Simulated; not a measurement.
WC3N6O3⁺, that is fac-W(N2)3(CO)3 with one electron fewer. Total charge 1; doublet. Geometry PBE-D4/def2-SVP; atoms count from 1.

```xyz
13

W     0.015   -0.020   -0.010
N     0.237    1.408    1.602
N     0.358    2.160    2.424
C    -0.252   -1.314   -1.581
O    -0.395   -2.027   -2.472
N    -1.749    1.032   -0.695
N    -2.650    1.590   -1.057
C     1.710   -0.942    0.689
O     2.670   -1.447    1.075
N    -1.314   -1.106    1.317
N    -1.986   -1.693    1.994
C     1.308    0.925   -1.282
O     2.047    1.434   -2.004
```

In the def2 sets W takes a core potential; there is no spin–orbit coupling. Single mean-field runs in def2-TZVP are fitted with def2-universal-jkfit. The name describes the singlet; other states may take another shape.

Estimate the Mulliken populations from the PBE0/def2-TZVP orbitals of the program.


```csv
atom,charge (e),spin (α − β),d electrons
W1,0.45,0.88,4.61
N2,0.02,-0.04,–
N3,0.03,0.05,–
C4,0.14,-0.03,–
O5,0.00,0.05,–
N6,0.02,-0.04,–
N7,0.03,0.05,–
C8,0.14,-0.03,–
O9,0.00,0.05,–
N10,0.03,-0.04,–
N11,0.03,0.05,–
C12,0.13,-0.02,–
O13,-0.01,0.05,–
```
Mulliken values depend strongly on the basis.

Where does the spin sit?

Summed by element: W 0.88, N 0.04, C -0.08, O 0.15, of 1 unpaired in all. Largest on single atoms: W1 0.88, N7 0.05, N3 0.05.

And the Mayer bond orders between heavy atoms (over 0.3)?

W1–N2 0.40 (2.17 Å); W1–C4 1.05 (2.05 Å); W1–N6 0.40 (2.17 Å); W1–C8 1.05 (2.05 Å); W1–N10 0.40 (2.17 Å); W1–C12 1.08 (2.05 Å); N2–N3 2.64 (1.12 Å); C4–O5 2.39 (1.15 Å); N6–N7 2.64 (1.12 Å); C8–O9 2.39 (1.15 Å); N10–N11 2.65 (1.12 Å); C12–O13 2.38 (1.15 Å).
